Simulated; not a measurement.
A set of 12 reactions (redistribution), with CCSD(T)/CBS values in kJ/mol:

```json
{"reaction": "`BBBr` + `Cl[SiH2]I` → `Cl[SiH2]BBr` + `BI`", "ΔE": "19.2"}
{"reaction": "`N[BH][SnH]([F])[Cl]` + `COC(N)[SiH3]` → `NBC(N)[SiH3]` + `C[O][SnH]([F])[Cl]`", "ΔE": "-69.3"}
{"reaction": "`O[Si]([SiH3])(Cl)Cl` + `O[SiH2][CH2][GaH2]` → `O[SiH2][Si](O)(Cl)Cl` + `[SiH3][CH2][GaH2]`", "ΔE": "39.7"}
{"reaction": "`[CH3][AlH][O][SiH2]O` + `C[SiH]1[SiH2][SiH2]1` → `[CH3][AlH][O][SiH2]C` + `O[SiH]1[SiH2][SiH2]1`", "ΔE": "37.6"}
{"reaction": "`[SiH3][Se]BCl` + `[CH3][AlH2]` → `CBCl` + `[AlH2][Se][SiH3]`", "ΔE": "-73.0"}
{"reaction": "`[F][Y]([F])[Cl]` + `[OH][Ti]([OH])([Cl])[Cl]` → `[OH][Y]([F])[F]` + `[OH][Ti]([Cl])([Cl])[Cl]`", "ΔE": "32.9"}
{"reaction": "`F[SiH2][GaH2]` + `N#[C][GaH][F]` → `N#C[SiH2][GaH2]` + `[F][GaH][F]`", "ΔE": "27.5"}
{"reaction": "`N[SiH2]C=S` + `CBCF` → `N[SiH2]CF` + `CBC=S`", "ΔE": "3.4"}
{"reaction": "`N[SiH]([AlH2])[SiH3]` + `B[O][AlH][OH]` → `BO[SiH](N)[SiH3]` + `[OH][AlH][AlH2]`", "ΔE": "31.6"}
{"reaction": "`[F][Ga]([F])[O][SiH3]` + `[OH][Ge]1([F])[CH2][O]1` → `[OH][Ga]([F])[O][SiH3]` + `[F][Ge]1([F])[CH2][O]1`", "ΔE": "1.2"}
{"reaction": "`CCOB(F)Cl` + `O[SiH2][SiH2]Cl` → `O[SiH2]B(F)Cl` + `CCO[SiH2]Cl`", "ΔE": "47.4"}
{"reaction": "`C#[C][Hf]([Cl])([Cl])[Cl]` + `[F][Ti]([F])([Cl])[SeH]` → `[Cl][Hf]([Cl])([Cl])[SeH]` + `C#[C][Ti]([F])([F])[Cl]`", "ΔE": "6.6"}
```

Program: an electronic-structure code. Geometries: PBE0-D4/def2-TZVP. ΔE: electronic, gas phase. CCSD(T)/CBS adds triple-zeta CCSD(T) − MP2 to the extrapolated MP2 energy (def2 sets, frozen cores). This one scheme is used for every species. DFT in def2-TZVPP. Elements past krypton have def2 core potentials. For Br, Ga, Ge, Hf, I, Se, Sn, Ti, Y outer-core shells are correlated without core-valence functions, which leaves a few kJ/mol of doubt a bond. Scalar relativity is left out up to krypton. One conformer a species, not always the lowest. Close contacts that the SMILES don't draw, and that count in the energies: Ga···O 2.24 Å in `O[SiH2][CH2][GaH2]`.

Q: Give the mean, mean absolute and largest difference (level minus CCSD(T)/CBS, kJ/mol) for: r2SCAN-D4, PBE0-D4, ωB97X-V, ωB97M-V, r2SCAN, PBE0, MP2/def2-TZVPP, CCSD/def2-TZVPP, CCSD(T)/def2-TZVPP, HF/def2-QZVPP, SCS-MP2/def2-QZVPP, HF/CBS(def2), MP2/CBS(def2), CCSD/CBS(def2). (An estimate is asked.)

A: The calculation gave: 
```tsv
level	mean	mean absolute	largest
r2SCAN-D4	1.2	4.6	-8.6
PBE0-D4	1.3	4.1	12.3
ωB97X-V	1.1	3.0	8.2
ωB97M-V	1.5	2.6	6.7
r2SCAN	1.3	4.6	8.8
PBE0	1.5	4.3	13.6
MP2/def2-TZVPP	-0.4	3.5	-9.3
CCSD/def2-TZVPP	0.7	2.5	7.6
CCSD(T)/def2-TZVPP	0.1	2.3	-7.7
HF/def2-QZVPP	1.0	9.2	24.5
SCS-MP2/def2-QZVPP	-0.6	2.3	-4.6
HF/CBS(def2)	0.9	9.3	24.3
MP2/CBS(def2)	-0.5	3.3	-10.0
CCSD/CBS(def2)	0.5	2.4	6.8
```

The largest T1 diagnostic in the set is 0.024, for `[OH][Ti]([Cl])([Cl])[Cl]` (customary mark 0.02).

CCSD(T)/CBS is a level of theory with its own doubt, and the functionals carry their triple-zeta basis error, so these figures describe this set and don't rank the functionals.

Wall times of runs on species here (4 to 14 atoms): PBE0-D4/def2-TZVPP single point (48 runs), 0.55 to 6 s each on 2 to 4 threads, plus one NVIDIA H100 GPU for one of the runs; wB97X-V/def2-TZVPP single point (48 runs), 1.7 to 15 s each on 2 to 4 threads, plus one NVIDIA H100 GPU for one of the runs; wB97M-V/def2-TZVPP single point (48 runs), 2.2 to 24 s each on 2 to 4 threads, plus one NVIDIA H100 GPU for one of the runs; MP2/def2-QZVPP single point (44 runs), 3 to 45 s each on 2 to 4 threads, plus one NVIDIA H100 GPU for 2 of the runs; PBE0-D4/def2-TZVP relaxation (48 runs), 3.9 s to 2.6 min each on 2 to 4 threads, plus one NVIDIA H100 GPU for 2 of the runs; PBE0-D4/def2-TZVP vibrational analysis (40 runs), 7.5 s to 5.1 min each on 2 to 4 threads, plus one NVIDIA H100 GPU for one of the runs. They ran on various AMD EPYC, Arm Neoverse and Intel Xeon processors (where recorded). Some hosts and some GPUs were shared, so the times are rough. The program was a development build.
